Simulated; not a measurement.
Reactions of CH6AlBS (`[CH3][AlH][BH]S`).

Isolated molecules relaxed with PBE0-D4/def2-TZVP; ΔE leaves out vibrations. CCSD(T)/CBS is the MP2 limit (def2-TZVPP, def2-QZVPP) plus CCSD(T) − MP2 in def2-TZVPP, frozen cores. This one scheme is used for every species. For Br, Ga, Ge outer-core shells are correlated without core-valence functions, which leaves a few kJ/mol of doubt a bond. Scalar relativity is left out up to krypton. One conformer a species, not always the lowest.

Question: Order these by ΔE at CCSD(T)/CBS, lowest first. (An estimate is asked.)
A. `[CH3][AlH][BH]S` + `[SH][GeH3]` → `[CH3][AlH][S][GeH3]` + `BS`
B. `[CH3][AlH][BH]S` + `[AlH2][SH]` → `[AlH2][S]BS` + `[CH3][AlH2]`
C. `[CH3][AlH][BH]S` + `CCO` → `CCOBS` + `[CH3][AlH2]`
D. `[CH3][AlH][BH]S` + H₂O → `[CH3][AlH][OH]` + `BS`
E. `[CH3][AlH][BH]S` + `[CH3][GaH2]` → `[CH3][AlH][CH2][GaH2]` + `BS`
F. `[CH3][AlH][BH]S` + `CCBr` → `CC(Br)BS` + `[CH3][AlH2]`
G. `[CH3][AlH][BH]S` + `C[NH][GeH3]` → `CNBS` + `[CH3][AlH][GeH3]`
H. `[CH3][AlH][BH]S` + `C#N` → `[CH3][AlH][C]#N` + `BS`

Answer: G (-1.82 eV), D (-1.72 eV), A (-1.62 eV), C (-1.52 eV), H (-1.06 eV), B (-0.81 eV), E (-0.52 eV), F (-0.27 eV).

Largest T1 diagnostic: 0.015, for `BS`.

Wall times of runs on species here: PBE0-D4/def2-TZVP vibrational analysis (18 runs), 0.8 s to 2.8 min each. They ran on 2 to 4 threads of various AMD EPYC and Arm Neoverse processors (where recorded), plus one NVIDIA H100 GPU for one of the runs. Some shared hosts and GPUs; development build.
